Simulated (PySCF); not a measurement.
Job file and geometry (Å, from GFN2-xTB) of an NMR shielding run on SMILES [CH3][Al@-]([F])([AsH3+])[C](F)(F)F, C2H6AlAsF4, GIAO PBE0/pcSseg-1 NMR shielding, non-relativistic, gas phase (PySCF 2.14.0, density-fitted response routines); density fitting, a coarse starting grid and PySCF grid level 2 are the driver's defaults:

```
$ OMP_NUM_THREADS=1 python probes_run.py task.json out

{"job": {"kind": "nmr", "xc": "PBE0", "basis": "pcSseg-1"}, "charge": 0, "multiplicity": 1}
C     -1.671808    -1.212481    -0.611887
Al    -0.525215     0.346197    -0.969753
F     -0.033352     1.128805    -2.332345
As     1.746621    -0.516876     0.063139
C     -0.365739     1.692737     0.612102
F     -0.095077     0.866778     1.702313
F      0.850147     2.309062     0.410792
F     -1.177736     2.640434     1.091976
H     -2.719347    -1.094593    -0.898743
H     -1.660836    -1.425996     0.463109
H     -1.316348    -2.114974    -1.122732
H      1.454745    -1.460845     1.169312
H      2.704351     0.255571     0.883637
H      2.808916    -1.414292    -0.483085
```

Problem. What does the program print?

Solution. 
```
coarse grid: 60080 points
cycle   1  E = -2956.2300718995  dE = -1.535e-01  |g| = 1.257e+00  |ddm| = 3.368e+00
cycle   2  E = -2955.9720863337  dE =  2.580e-01  |g| = 1.761e+00  |ddm| = 1.611e+00
cycle   3  E = -2956.4312336412  dE = -4.591e-01  |g| = 1.953e-01  |ddm| = 1.071e+00
cycle   4  E = -2956.4358216858  dE = -4.588e-03  |g| = 7.188e-02  |ddm| = 1.475e-01
cycle   5  E = -2956.4365468408  dE = -7.252e-04  |g| = 1.555e-02  |ddm| = 5.381e-02
cycle   6  E = -2956.4365922395  dE = -4.540e-05  |g| = 4.235e-03  |ddm| = 1.208e-02
cycle   7  E = -2956.4365942926  dE = -2.053e-06  |g| = 1.069e-03  |ddm| = 3.135e-03
final grid: 126032 points
cycle   8  E = -2956.4365114742  dE =  3.887e-08  |g| = 1.411e-03  |ddm| = 2.274e-03
cycle   9  E = -2956.4365112037  dE =  2.704e-07  |g| = 1.916e-03  |ddm| = 2.249e-03
cycle  10  E = -2956.4365118586  dE = -6.549e-07  |g| = 1.363e-04  |ddm| = 1.199e-03
cycle  11  E = -2956.4365118623  dE = -3.756e-09  |g| = 2.303e-05  |ddm| = 1.114e-04
cycle  12  E = -2956.4365118624  dE = -7.321e-11  |g| = 3.627e-06  |ddm| = 1.586e-05
converged SCF energy = -2956.4365118624

GIAO shielding tensors (ppm)
atom      isotropic    diamagn.    paramagn.     s11        s22        s33       span
  0 C      196.019     252.953     -56.934    188.879    195.331    203.847     14.968
  1 Al     441.910     792.492    -350.582    378.675    405.491    541.564    162.889
  2 F      356.110     468.063    -111.954    310.656    353.481    404.191     93.535
  3 As    1854.871    2880.023   -1025.152   1816.462   1843.838   1904.312     87.851
  4 C       37.912     249.567    -211.655     26.415     32.408     54.915     28.500
  5 F      225.089     479.607    -254.517    104.959    256.984    313.326    208.367
  6 F      219.171     476.127    -256.956     95.971    248.231    313.312    217.341
  7 F      251.902     471.563    -219.661    155.816    276.062    323.828    168.011
  8 H       31.663      28.380       3.284     26.892     27.606     40.491     13.599
  9 H       31.684      31.473       0.210     26.921     30.624     37.506     10.585
 10 H       31.811      29.789       2.022     27.041     29.672     38.721     11.680
 11 H       28.544      31.226      -2.681     21.891     23.317     40.425     18.534
 12 H       28.152      29.922      -1.770     20.386     23.391     40.678     20.292
 13 H       28.436      29.015      -0.579     21.130     21.858     42.319     21.188
```

Relativistic effects, spin–orbit coupling among them, are left out; they matter for As and for the light atoms bonded to it.

Size and cost of the density-fitted run: 197 basis functions, 42 s wall time on 1 thread of an Arm Neoverse V2, shared host; peak memory 1 GiB.
